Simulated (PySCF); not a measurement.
Atom-mapped SMILES (the numbers label the heavy atoms): `[CH2:1]=[C:2]([CH3:3])[CH2:4][CH2:5][B:6]([CH3:7])[CH3:8]`. Hydrogens are named by the atom that carries them. Ha(C1) is cis to C3; Hb(C1) is trans to C3.

One averaged value for each set of equivalent atoms, relativity neglected, isolated molecule, one conformer. σ from GIAO-PBE0/pcSseg-1; geometry: PBE0-D3(BJ)/def2-SVP; PySCF 2.14.0 with density-fitted response routines.

Scale: TMS for ¹³C and ¹H; ¹¹B vs BF3·OEt2 (reference shieldings calculated alike).

```tsv
atoms	nucleus	count	δ (ppm)
H(C7)/H(C8)	¹H	6	0.90
C3	¹³C	1	24.1
C1	¹³C	1	?
H(C5)	¹H	2	1.09
H(C4)	¹H	2	2.49
Ha(C1)	¹H	1	4.90
C4	¹³C	1	38.4
C5	¹³C	1	?
Hb(C1)	¹H	1	?
C2	¹³C	1	156.5
B6	¹¹B	1	?
H(C3)	¹H	3	1.31
C7/C8	¹³C	2	14.1
```

Q: Estimate the values marked ?.

A: 
- C1: 118.2 ppm, terminal =CH2 carbon; as expected for a trigonal carbon in a double bond
- C5: 34.2 ppm, sp3 CH2 bonded to B
- Hb(C1): 5.04 ppm, hydrogen on a terminal =CH2 carbon; a vinylic proton, deshielded by the sp2 carbon and the C=C anisotropy
- B6: 87.1 ppm, boron bonded to 3 C

A carbon bonded to boron is broadened by the quadrupolar boron nucleus and is often missing from a measured spectrum. Shifts are as computed. Against solution values, carbons near 30 ppm lie about +2 ppm off and those near 130 ppm about +5 ppm. Of 1309 compounds with measured shifts, 239 miss one by over three times the rms of a fit or turn the order of signals round; such compounds aren't used in these exercises.

Timing: the PBE0/pcSseg-1 NMR shielding run behind this (23 atoms in its input) took 2.5 min on one thread of Intel Xeon at 2.5 GHz, with a peak memory of 0.99 GiB. The host was shared with other jobs.
